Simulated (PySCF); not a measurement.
Compound: In(NMe2Et)Cl3, C₄H₁₁Cl₃InN.
SMILES: `CC[N](C)(C)->[In]([Cl])([Cl])[Cl]`

The closed-shell ground state was solved at several levels (PySCF, density fitting, gas phase). The structure is a single PBE0-D3(BJ)/def2-SVP conformer in the gas phase; no vibrational or solvent corrections. Atoms past krypton carry effective core potentials; spin–orbit coupling is left out.

| level | basis functions | total energy (Eh) | HOMO (eV) | LUMO (eV) | gap (eV) | dipole (D) |
| --- | --- | --- | --- | --- | --- | --- |
| PBE0/pcSseg-1 (def2-TZVP on In) | 262 | -1783.9331 | -8.61 | -1.70 | 6.91 | 6.67 |
| wB97X-D/pcSseg-1 (def2-TZVP on In) | 262 | -1784.6351 | -10.51 | -0.04 | 10.47 | 6.77 |

(1) What might wB97X-D/def2-SVPD (301 basis functions) give for the same quantities?

(2) Over all these levels, which gives the widest orbital gap and which the narrowest?

(3) How far do the dipole and the HOMO energy spread over the levels?

Answers

(1) Total energy -1784.1491 Eh, HOMO -10.48 eV, LUMO -0.16 eV, gap 10.32 eV, dipole 6.63 D.

(2) wB97X-D/pcSseg-1 (def2-TZVP on In) (range-separated hybrid) has the widest, 10.47 eV, and PBE0/pcSseg-1 (def2-TZVP on In) (global hybrid, 25 % exact exchange) the narrowest, 6.91 eV. The two share the basis. From the narrowest to the widest the HOMO moves by -1.90 eV and the LUMO by +1.66 eV.

(3) The dipole runs from 6.63 to 6.77 D (mean 6.69 D) and the HOMO from -10.51 to -8.61 eV.

wB97X-D is run here without its empirical dispersion term; that term would change no orbital, density or response property at a fixed geometry.

Wall time of the runs with 20 atoms in the input: PBE0/pcSseg-1 In:def2-TZVP NMR shielding, 3.9 min; wB97X-D/pcSseg-1 In:def2-TZVP NMR shielding, 4.5 min; TDDFT wB97X-D/def2-SVPD, 6.4 min. They ran on one thread of Intel Xeon at 2.5 GHz. Each time covers all that its run computed. The hosts were shared, so the times are rough.
